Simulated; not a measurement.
Input (B3LYP-D3(BJ)/def2-TZVP):

Input:
```yaml
crystal:
  periodic: [false, false, false]
  atoms:
    - {symbol: Cs, position_ang: [-0.99033592, -0.68750267, -0.90128940]}
    - {symbol: Br, position_ang: [1.02295718, 0.70386843, 0.88560027]}
basis:
  gaussian:
    orbitals: def2-TZVP
hamiltonian:
  xc: b3lyp
  dispersion: d3bj
magnetization: {spin_polarized: true, initial_magnetization: 2}
relax: {f_tol: 0.002, max_steps: 150}
```

End of the output:

```
mean field -70594.23760507 eV, -2594.2903814934 hartree, gradient 7.7e-6 eV, S^2 2.002373; 0 other end points of the search recorded, 0 dependent functions left out
the calculation of the forces begins
reference -70594.23782251 eV, -2594.2903894844 hartree; 23, 21 occupied and 54, 56 virtual orbitals, 654 factors
relax step  10: F+E_penalty+E_count = -70594.32251677 eV  Δ(F+E_penalty+E_count) = -1.911e-5 eV  max|allowed force component| = 2.559e-4 eV/Å  Δτ_max = 0.0052 Å  (44 SCF iters, accepted)
integrals: 0.03 GiB planned
654 factors; integrals over basis functions are off by at most 1.4e-3 eV
mean field: 0.37 GiB planned
mean field evaluation 192: about -70594.1207 eV, gradient 5.7e0 eV
mean field -70594.23760507 eV, -2594.2903814934 hartree, gradient 7.7e-6 eV, S^2 2.002373; 7 other end points of the search recorded, 0 dependent functions left out
the calculation of the forces begins
reference -70594.23782251 eV, -2594.2903894844 hartree; 23, 21 occupied and 54, 56 virtual orbitals, 654 factors
Total energy: -70594.32273421 eV, -2594.2935099317 hartree
Atom 0 at    -1.511081    -1.047386    -1.363475 Å, force     0.000256     0.000177     0.000227 eV/Å
Atom 1 at     1.543702     1.063751     1.347785 Å, force    -0.000256    -0.000177    -0.000227 eV/Å
Dipole moment:     0.100959     0.069772     0.089606 e Å
```
